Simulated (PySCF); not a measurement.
C₅H₄N₂O₂.
Geometry (GFN2-xTB, Å), atoms numbered from 1 in this order:
```
atom  x, y, z in Å
C1     3.7089    0.3678   -0.2853
C2     2.5751   -0.0212   -0.3333
C3     1.2303   -0.4321   -0.3706
N4     0.8422   -1.6569   -0.6113
O5    -0.5149   -1.6182   -0.5498
C6    -0.8513   -0.3534   -0.2709
C7    -2.2705    0.0497   -0.0926
O8    -2.4446    1.4316   -0.1855
N9     0.1803    0.4216   -0.1464
H10    4.7070    0.6894   -0.2469
H11   -2.8893   -0.4181   -0.8646
H12   -2.6088   -0.3280    0.8888
H13   -1.6687    1.8683    0.1894
```

Method: PySCF 2.14.0, density-fitted response routines, TDDFT CAM-B3LYP/def2-SVPD, vertical, gas phase, core orbitals frozen in the response.

```tsv
state	λ (nm)	E (eV)	f	|μ| (D)	main configurations (H = HOMO, L = LUMO)
S1	217.6	5.70	0.0003	0.13	H-2→L (78%), H-2→L+1 (10%)
S2	208.3	5.95	0.124	2.35	H→L (72%), H-2→L+3 (10%)
S3	205.4	6.04	0.0038	0.41	H-3→L (69%), H-4→L (12%), H-1→L (10%)
S4	192.0	6.46	0.0002	0.08	H→L+3 (57%), H→L+2 (14%)
S5	183.3	6.76	0.142	2.36	H-1→L (31%), H→L+1 (20%), H-3→L (12%)
S6	177.3	6.99	0.0013	0.22	H→L+1 (48%), H-4→L (26%)
S7	175.2	7.08	0.015	0.73	H-5→L (50%), H-4→L (14%), H-3→L+1 (10%)
S8	171.6	7.23	0.024	0.93	H-1→L+1 (28%), H-4→L (22%), H-1→L (16%)
```

Triplets, Tamm–Dancoff:

```
state  E (eV)  λ (nm)  main configurations (H = HOMO, L = LUMO)
   T1    3.90   317.8                                 H→L (87%)
   T2    5.23   237.1     H-4→L (28%), H→L+1 (22%), H-3→L (14%)
   T3    5.27   235.1                  H-2→L (59%), H-3→L (13%)
```

The lowest singlet comes at 218 nm (550 kJ/mol) in the ultraviolet; it is dark (f under 0.0005); its leading configuration is HOMO-2→LUMO (78%). The strongest level in the table is S5 at 6.76 eV (183 nm, f = 0.142). Löwdin shares by element: HOMO carbon 53% or more, nitrogen 23% or more (atoms not listed hold the other 25%); LUMO carbon 31% or more, nitrogen 25% or more, oxygen 13% or more (atoms not listed hold the other 31%). The listed states span 1.53 eV, and the widest gap between neighbours is 0.42 eV (S3 to S4). Orbital energies (eV): HOMO-3 -10.68, HOMO-2 -10.35, HOMO-1 -10.25, HOMO -9.44, LUMO -0.52, LUMO+1 0.73, LUMO+2 1.14. Of the 8 states listed, 4 reach f = 0.01 and 2 stay under 0.0005. Singlets were solved by full linear response, triplets in the Tamm–Dancoff approximation.

The run took 44 s of wall time on an Arm Neoverse V1 with one thread (shared host).

One conformer stands for the species.
